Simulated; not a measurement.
Mn(nacnacMe)2 (C14H26MnN4). Charge 0, multiplicity 4. Geometry PBE-D4/def2-SVP; atoms count from 1.

```xyz
45

Mn    0.001   -0.001    0.001
N    -0.460   -0.020    1.887
C    -0.892   -1.310    2.406
C    -0.403    1.038    2.725
C    -0.726    0.843    4.191
C    -0.083    2.342    2.286
C     0.268    2.760    0.984
C     0.547    4.231    0.764
N     0.393    1.899   -0.050
C     0.854    2.401   -1.337
H    -0.193   -1.730    3.166
H    -0.953   -2.037    1.573
H    -1.898   -1.257    2.879
H    -1.769    0.488    4.339
H    -0.068    0.082    4.661
H    -0.608    1.789    4.751
H    -0.111    3.128    3.053
H     0.375    4.810    1.689
H    -0.099    4.659   -0.032
H     1.596    4.408    0.443
H     1.840    2.911   -1.261
H     0.145    3.126   -1.800
H     0.969    1.554   -2.040
N    -0.954   -0.236   -1.672
C    -1.933    0.798   -1.977
C    -0.779   -1.251   -2.546
C    -1.554   -1.255   -3.846
C     0.081   -2.341   -2.287
C     0.912   -2.546   -1.163
C     1.730   -3.818   -1.109
N     1.022   -1.643   -0.164
C     1.975   -1.890    0.910
H    -1.669    1.394   -2.882
H    -1.999    1.501   -1.124
H    -2.949    0.379   -2.146
H    -2.651   -1.290   -3.672
H    -1.362   -0.339   -4.444
H    -1.283   -2.129   -4.467
H     0.108   -3.127   -3.055
H     1.510   -4.467   -1.977
H     1.526   -4.401   -0.186
H     2.821   -3.606   -1.111
H     3.011   -2.032    0.528
H     1.723   -2.791    1.517
H     1.988   -1.020    1.594
```

Single mean-field runs in def2-TZVP are fitted with def2-universal-jkfit. The charge 0 quartet is spin-contaminated (final ⟨S²⟩ up to 3.90, 3.75 for a pure state). At PBE0-D4/def2-TZVP a sextet of charge 0 lies 0.95 eV below the quartet, each at its own geometry.

Question: Estimate the Mulliken populations of the heavy atoms from the PBE0/def2-TZVP orbitals of the program.

Answer: 
```csv
atom,charge (e),spin (α − β),d electrons
Mn1,0.40,3.32,5.46
N2,-0.25,-0.04,–
C3,-0.32,0.00,–
C4,0.22,-0.06,–
C5,-0.40,0.01,–
C6,-0.41,0.03,–
C7,0.22,-0.06,–
C8,-0.40,0.01,–
N9,-0.25,-0.04,–
C10,-0.32,0.00,–
N24,-0.25,-0.04,–
C25,-0.32,0.00,–
C26,0.22,-0.06,–
C27,-0.40,0.01,–
C28,-0.41,0.03,–
C29,0.22,-0.06,–
C30,-0.40,0.01,–
N31,-0.25,-0.04,–
C32,-0.32,0.00,–
```
Mulliken values depend strongly on the basis.

Question: Where does the spin sit?

Answer: Summed by element: Mn 3.32, N -0.16, C -0.13, H -0.02, of 3 unpaired in all. Largest on single atoms: Mn1 3.32, C7 -0.06, C26 -0.06.

Question: And the Mayer bond orders between heavy atoms (over 0.3)?

Answer: Mn1–N2 0.72 (1.94 Å); Mn1–N9 0.72 (1.94 Å); Mn1–N24 0.72 (1.94 Å); Mn1–N31 0.72 (1.94 Å); N2–C3 0.94 (1.46 Å); N2–C4 1.36 (1.35 Å); C4–C5 0.97 (1.51 Å); C4–C6 1.40 (1.41 Å); C6–C7 1.40 (1.41 Å); C7–C8 0.97 (1.51 Å); C7–N9 1.36 (1.35 Å); N9–C10 0.94 (1.46 Å); N24–C25 0.94 (1.46 Å); N24–C26 1.36 (1.35 Å); C26–C27 0.97 (1.51 Å); C26–C28 1.40 (1.41 Å); C28–C29 1.40 (1.41 Å); C29–C30 0.97 (1.51 Å); C29–N31 1.36 (1.35 Å); N31–C32 0.94 (1.46 Å).
